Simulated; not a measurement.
Born–Oppenheimer molecular dynamics of BF$_{3}$H$_{3}$N (8 atoms, charge 0, multiplicity 1). It starts at the highest image of a converged band. Of that band: Neighbouring images differ by up to 1.9 eV, so the band resolves the path poorly. A vibrational analysis at the climbing image gives one clearly imaginary mode, 1512i cm⁻¹: a first-order saddle point.

Computed with RHF/def2-SVP.

```json
{
 "ensemble": "NVE (velocity Verlet)",
 "time step": "0.5 fs",
 "steps asked": "200",
 "starting velocities drawn for": "100 K",
 "seed": "11163"
}
```

Frames 1 fs apart, positions in Å.

Velocities at 20 fs (Å/ps):

```
B -9.68 20.94 27.84
F 2.31 2.06 -16.13
F -0.80 -1.83 0.55
F 2.04 -1.81 0.95
N 0.70 -8.21 8.83
H 19.13 -0.97 -41.84
H -11.44 -16.90 -39.68
H 19.59 -62.70 -63.86
```

```xyz
8
Properties=species:S:1:pos:R:3 time_fs=20 energy_less_start_eV=-1.698 T=2281
B -0.010 -0.208 0.194
F -0.250 0.282 1.477
F 1.165 0.133 -0.404
F -1.054 -0.197 -0.740
N 0.130 -1.799 0.718
H -0.611 -2.429 0.405
H 1.019 -2.248 0.561
H 0.057 -1.900 1.706
8
Properties=species:S:1:pos:R:3 time_fs=21 energy_less_start_eV=-1.563 T=2112
B -0.020 -0.188 0.222
F -0.248 0.284 1.461
F 1.164 0.131 -0.403
F -1.052 -0.199 -0.739
N 0.131 -1.808 0.726
H -0.589 -2.428 0.360
H 1.008 -2.265 0.517
H 0.075 -1.960 1.651
8
Properties=species:S:1:pos:R:3 time_fs=22 energy_less_start_eV=-1.415 T=1925
B -0.030 -0.168 0.248
F -0.245 0.288 1.444
F 1.163 0.130 -0.402
F -1.049 -0.200 -0.736
N 0.132 -1.818 0.732
H -0.566 -2.422 0.313
H 0.998 -2.278 0.467
H 0.088 -2.016 1.636
8
Properties=species:S:1:pos:R:3 time_fs=23 energy_less_start_eV=-1.385 T=1878
B -0.039 -0.149 0.271
F -0.244 0.292 1.429
F 1.161 0.128 -0.400
F -1.045 -0.202 -0.733
N 0.133 -1.829 0.733
H -0.544 -2.412 0.263
H 0.988 -2.285 0.413
H 0.096 -2.074 1.670
8
Properties=species:S:1:pos:R:3 time_fs=24 energy_less_start_eV=-1.177 T=1613
B -0.048 -0.134 0.288
F -0.242 0.298 1.414
F 1.158 0.126 -0.397
F -1.042 -0.203 -0.728
N 0.135 -1.842 0.733
H -0.527 -2.399 0.215
H 0.979 -2.284 0.359
H 0.101 -2.131 1.726
8
Properties=species:S:1:pos:R:3 time_fs=25 energy_less_start_eV=-0.849 T=1196
B -0.054 -0.121 0.297
F -0.242 0.305 1.403
F 1.155 0.124 -0.394
F -1.037 -0.205 -0.722
N 0.138 -1.856 0.732
H -0.518 -2.383 0.170
H 0.970 -2.275 0.309
H 0.103 -2.182 1.772
8
Properties=species:S:1:pos:R:3 time_fs=26 energy_less_start_eV=-0.681 T=982
B -0.059 -0.112 0.298
F -0.242 0.315 1.395
F 1.152 0.122 -0.390
F -1.033 -0.206 -0.716
N 0.141 -1.871 0.732
H -0.516 -2.365 0.132
H 0.964 -2.258 0.266
H 0.105 -2.222 1.789
8
Properties=species:S:1:pos:R:3 time_fs=27 energy_less_start_eV=-0.816 T=1154
B -0.061 -0.107 0.290
F -0.244 0.327 1.391
F 1.147 0.120 -0.385
F -1.028 -0.207 -0.708
N 0.145 -1.889 0.732
H -0.522 -2.346 0.103
H 0.961 -2.235 0.233
H 0.106 -2.252 1.771
8
Properties=species:S:1:pos:R:3 time_fs=28 energy_less_start_eV=-1.160 T=1592
B -0.061 -0.106 0.273
F -0.246 0.342 1.391
F 1.143 0.118 -0.379
F -1.023 -0.208 -0.699
N 0.148 -1.908 0.733
H -0.533 -2.325 0.088
H 0.964 -2.208 0.211
H 0.108 -2.271 1.720
8
Properties=species:S:1:pos:R:3 time_fs=29 energy_less_start_eV=-1.431 T=1936
B -0.059 -0.108 0.249
F -0.249 0.358 1.393
F 1.138 0.117 -0.373
F -1.018 -0.208 -0.690
N 0.151 -1.927 0.732
H -0.548 -2.303 0.086
H 0.972 -2.179 0.199
H 0.110 -2.286 1.649
8
Properties=species:S:1:pos:R:3 time_fs=30 energy_less_start_eV=-1.435 T=1947
B -0.056 -0.113 0.223
F -0.252 0.375 1.397
F 1.132 0.115 -0.366
F -1.014 -0.209 -0.680
N 0.154 -1.946 0.729
H -0.565 -2.283 0.096
H 0.985 -2.151 0.197
H 0.112 -2.305 1.587
8
Properties=species:S:1:pos:R:3 time_fs=31 energy_less_start_eV=-1.422 T=1933
B -0.050 -0.118 0.195
F -0.256 0.393 1.402
F 1.127 0.113 -0.359
F -1.010 -0.209 -0.670
N 0.157 -1.964 0.721
H -0.584 -2.266 0.116
H 1.003 -2.125 0.203
H 0.114 -2.341 1.563
```

Of the whole run (100 fs, mean temperature of the second half 1063 K): The conserved energy stayed within 0.91 meV per atom of its start (net change -0.25 meV per atom), so the integration is sound. The kinetic energy rose, since the run started high on the potential surface and went downhill. It ends in pieces (BF3 + H3N), so much of that is their flight and rotation, not heat. A run of 0.1 ps of so small a system gives no equilibrium averages. The orbitals stay closed-shell, which can raise the energy where a bond breaks towards radicals; this wasn't checked here.

The run took 100 s on 1 thread of AMD EPYC 9R45 96-Core Processor (Zen 5) (shared host), peak memory 0.17 GiB.
